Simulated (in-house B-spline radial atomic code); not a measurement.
Orbital energies and mean radii along the 52-electron series, configuration [Kr] 4d10 4f6. The effective charge is n√(-2ε), a non-relativistic measure. Computed with a radial B-spline atomic code at the basis-set limit: non-relativistic Hartree-Fock, average of the configuration, point nuclei.

For ions that NIST doesn't list, the configuration is carried over from the isoelectronic series.

This level leaves out relativity, spin-orbit splitting included, which matters for heavy ions.

```tsv
ion	Z	energy of 3s (Eh)	mean radius of 3s (bohr)	energy of 4d (Eh)	mean radius of 4d (bohr)	effective charge of 3s
Bh55+	107	-340.21	0.14327	-136.01	0.26961	78.255
Hs56+	108	-348.94	0.14178	-140.25	0.26614	79.252
Mt57+	109	-357.78	0.14032	-144.56	0.26276	80.25
Ds58+	110	?	?	?	?	?
Rg59+	111	?	?	?	?	?
Cn60+	112	-384.97	0.13611	-157.85	0.25313	83.243
Fl62+	114	-403.66	0.13345	-167.02	0.24709	85.24
Mc63+	115	-413.17	0.13215	-171.7	0.24418	86.238
Lv64+	116	-422.79	0.13088	-176.44	0.24134	87.237
Ts65+	117	?	?	?	?	?
Og66+	118	-442.37	0.12841	-186.12	0.23585	89.234
```

Task: Fill in the row of Ds58+.

Result: energy of 3s (Eh): -366.73; mean radius of 3s (bohr): 0.13889; energy of 4d (Eh): -148.92; mean radius of 4d (bohr): 0.25947; effective charge of 3s: 81.248.

Task: Fill in the row of Rg59+.

Result: energy of 3s (Eh): -375.8; mean radius of 3s (bohr): 0.13749; energy of 4d (Eh): -153.35; mean radius of 4d (bohr): 0.25626; effective charge of 3s: 82.245.

Task: Fill in the row of Ts65+.

Result: energy of 3s (Eh): -432.52; mean radius of 3s (bohr): 0.12963; energy of 4d (Eh): -181.25; mean radius of 4d (bohr): 0.23857; effective charge of 3s: 88.235.

Task: How does the screening of 3s change?

Result: Z less the effective charge goes from 28.75 at Z = 107 to 28.77 at Z = 118.

Run times: 11 timed runs behind this needed 0.05 to 0.18 s of wall time each (median 0.08 s), on one thread (processor not recorded).
